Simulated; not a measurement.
Cost and result for the atomization energy of `[SiH3][SiH2]CS` (12 atoms, 11 bonds).

```xyz
12

Si   -0.721   -2.035    0.003
Si    0.400   -0.059   -0.575
C     0.201    1.260    0.755
S     1.010    2.817    0.298
H    -0.559   -3.063   -1.060
H    -0.181   -2.580    1.278
H    -2.175   -1.770    0.188
H     1.847   -0.331   -0.782
H    -0.164    0.474   -1.848
H    -0.847    1.430    1.009
H     0.706    0.928    1.666
H     0.483    2.928   -0.932
```

Charge 0, multiplicity 1. The structure was optimised at the PBE0-D4/def2-TZVP level. It is one conformer, not always the lowest. Program: an electronic-structure code. All runs use 4 threads of an INTEL XEON PLATINUM 8581C on a shared host. Times are those of one run each, without the atoms' runs, and a repeat can differ threefold. Electronic energies, without spin–orbit coupling; frozen cores. CCSD(T)/CBS adds CCSD(T) − MP2 in def2-TZVPP to the MP2 limit, and its time is that of the two runs behind it. T1 = 0.012. B3LYP takes the VWN-RPA correlation (the form of Gaussian; ORCA's B3LYP/G).

CCSD(T)/CBS is a level of theory with its own doubt, some kJ/mol a heavy atom from the limit and from the frozen cores, so smaller differences don't rank the functionals.

```json
{"level": "PBE-D4/def2-TZVPP (with forces)", "functions": "269", "wall time": "1.5 s", "atomization (kJ/mol)": "3740.1", "difference from CCSD(T)/CBS": "-7.4", "per bond": "-0.7"}
{"level": "PBE0-D4/def2-TZVPP", "functions": "269", "wall time": "2 s", "atomization (kJ/mol)": "3721.9", "difference from CCSD(T)/CBS": "-25.6", "per bond": "-2.3"}
{"level": "r2SCAN-D4/def2-TZVPP (with forces)", "functions": "269", "wall time": "2.5 s", "atomization (kJ/mol)": "3745.6", "difference from CCSD(T)/CBS": "-1.9", "per bond": "-0.2"}
{"level": "B3LYP-D4/def2-TZVPP (with forces)", "functions": "269", "wall time": "3.3 s", "atomization (kJ/mol)": "3737.9", "difference from CCSD(T)/CBS": "-9.6", "per bond": "-0.9"}
{"level": "B2PLYP/def2-TZVPP", "functions": "269", "wall time": "3.4 s", "atomization (kJ/mol)": "3682.9", "difference from CCSD(T)/CBS": "-64.6", "per bond": "-5.9"}
{"level": "ωB97X-V/def2-TZVPP", "functions": "269", "wall time": "4.5 s", "atomization (kJ/mol)": "3774.3", "difference from CCSD(T)/CBS": "26.8", "per bond": "2.4"}
{"level": "ωB97M-V/def2-TZVPP (with forces)", "functions": "269", "wall time": "6.5 s", "atomization (kJ/mol)": "3752.6", "difference from CCSD(T)/CBS": "5.1", "per bond": "0.5"}
{"level": "MP2/def2-QZVPP", "functions": "507", "wall time": "14 s", "atomization (kJ/mol)": "3691.2", "difference from CCSD(T)/CBS": "-56.3", "per bond": "-5.1"}
{"level": "CCSD(T)/def2-TZVPP", "functions": "269", "wall time": "53 s", "atomization (kJ/mol)": "3651.0", "difference from CCSD(T)/CBS": "-96.5", "per bond": "-8.8"}
{"level": "CCSD(T)/CBS(def2)", "functions": "–", "wall time": "67 s", "atomization (kJ/mol)": "3747.5", "difference from CCSD(T)/CBS": "0.0", "per bond": "0.0"}
```

From PBE to PBE0 (25 % exact exchange), in def2-TZVPP and without D4, the atomization energy moves by −14.2 kJ/mol: exact exchange takes away binding that semilocal exchange gives to molecules. The D4 term adds +44.3 kJ/mol with B3LYP and +23.4 kJ/mol with PBE0; it sums over pairs of atoms, weighted by their polarisabilities, and B3LYP, whose exchange is more repulsive, gets the larger term. In def2-TZVPP, CCSD(T) changes the Hartree–Fock value by +846.7 kJ/mol (the triples alone add +40.7 kJ/mol) and MP2 changes it by +829.8 kJ/mol; breaking electron pairs costs correlation energy, which Hartree–Fock lacks.

Hardware for the timed runs behind this: 2 to 4 threads of Intel Xeon Platinum 8581C (where recorded). Some machines were shared, and the program was a development build.
